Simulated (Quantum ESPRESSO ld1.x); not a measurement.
Species: Cm I. Configuration: [Rn] 5f7.5 6d1 7s1.5 (fractional occupations, a model configuration). All-electron calculation, scalar-relativistic Kohn-Sham, relativistic LDA (MacDonald-Vosko exchange, VWN5 correlation), spin-unpolarised, spherical densities, point nucleus. Program: ld1.x of Quantum ESPRESSO 7.5.

Unscreened Slater integrals over Kohn-Sham orbitals (eV).

| integral | value |
|---|---|
| F0(6d,6d) | 7.2085 |
| F2(6d,6d) | 3.5141 |
| F4(6d,6d) | 2.2429 |
| F0(6d,7s) | 6.6044 |
| G2(6d,7s) | 2.8033 |
| F0(6d,5f) | 9.5004 |
| F2(6d,5f) | 2.6255 |
| F4(6d,5f) | 1.3270 |
| G1(6d,5f) | 1.5656 |
| G3(6d,5f) | 1.1027 |
| G5(6d,5f) | 0.81114 |
| F0(6d,6p) | 9.1772 |
| F2(6d,6p) | 3.6973 |
| G1(6d,6p) | 3.7004 |
| G3(6d,6p) | 2.2797 |
| F0(7s,7s) | 6.2599 |
| F0(7s,5f) | 7.9757 |
| G3(7s,5f) | 0.45481 |
| F0(7s,6p) | 7.7759 |
| G1(7s,6p) | 0.73200 |
| F0(5f,5f) | 19.846 |
| F2(5f,5f) | 9.6628 |
| F4(5f,5f) | 6.2509 |
| F6(5f,5f) | 4.5693 |
| F0(5f,6p) | 16.076 |
| F2(5f,6p) | 7.1199 |
| G2(5f,6p) | 4.8542 |
| G4(5f,6p) | 3.5333 |
| F0(6p,6p) | 14.379 |
| F2(6p,6p) | 7.8178 |

Derived for the open shells (J is the average intra-shell exchange parameter used in DFT+U). 5f: F4/F2 = 0.647, F6/F2 = 0.473, J = (286 F2 + 195 F4 + 250 F6)/6435 = 0.7964 eV. 6d: Racah B = F2/49 - 5 F4/441 = 0.04629 eV, C = 35 F4/441 = 0.1780 eV, C/B = 3.85, F4/F2 = 0.638, J = (F2 + F4)/14 = 0.4112 eV.

Run time: the calculation behind this took 1.2 s (wall time) on one thread (processor not recorded).
